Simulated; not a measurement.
Harmonic frequencies (cm⁻¹) at PBE0-D4/def2-TZVP from the program: 49, 64, 117, 127, 253, 330, 342, 392, 510, 622, 729, 837, 1084, 1158, 1236, 1386, 1478, 3035, 3143, 3813, 3871.

Each molecule was computed in one conformer, which needn't be the lowest.

Which molecule is it?
A. `BC[O][GaH2]`
B. `O[CH2][In]([OH])[Cl]`
C. `OC1C=C1`
D. `S[SiH]1[NH][GeH2]1`

B.

Wall times of runs on species here: PBE0-D4/def2-TZVP vibrational analysis (4 runs), 86 s to 2.4 min each. They ran on 2 to 4 threads of various AMD EPYC, Arm Neoverse and Intel Xeon processors. Shared hosts; development build.
